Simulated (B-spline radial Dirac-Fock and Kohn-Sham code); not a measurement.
Relativistic shifts of the levels of Fm²⁵⁺

System: fermium as Fm²⁵⁺ in the configuration [Xe] 4f14 5d7.

Both columns are ΔSCF binding energies of the configuration average from an atomic code on a B-spline grid: non-relativistic Hartree-Fock with a point nucleus, and Dirac-Fock with a finite nucleus and the Coulomb interaction alone, averaged over the two j levels with weights 2j+1.

| shell | Hartree-Fock (eV) | Dirac-Fock (eV) | shift (eV) | shift (%) |
| --- | --- | --- | --- | --- |
| 1s | 120764.4 | 143577.6 | +22813.23 | +18.89 |
| 2s | 21990.9 | 28396.1 | +6405.19 | +29.13 |
| 2p | 21328.7 | 23558.9 | +2230.21 | +10.46 |
| 3s | 6233.8 | 7909.9 | +1676.08 | +26.89 |
| 3p | 5905.6 | 6555.7 | +650.09 | +11.01 |
| 4s | 2134.5 | 2614.2 | +479.67 | +22.47 |
| 4p | 1977.0 | 2159.1 | +182.02 | +9.21 |
| 4f | 1276.1 | 1225.1 | -51.05 | -4.00 |
| 5s | 923.3 | 1065.8 | +142.58 | +15.44 |
| 5p | 851.4 | 903.8 | +52.50 | +6.17 |
| 5d | 725.3 | 722.9 | -2.43 | -0.34 |

Relativity binds 1s, 2s, 2p, 3s, 3p, 4s, 4p, 5s, 5p more strongly, among those listed most of all 2s in relative terms, and 4f, 5d more weakly, because the contracted s and p shells screen the nucleus better.

Values without a named source are computed, but for edge energies of neutral atoms, which are taken from tables.
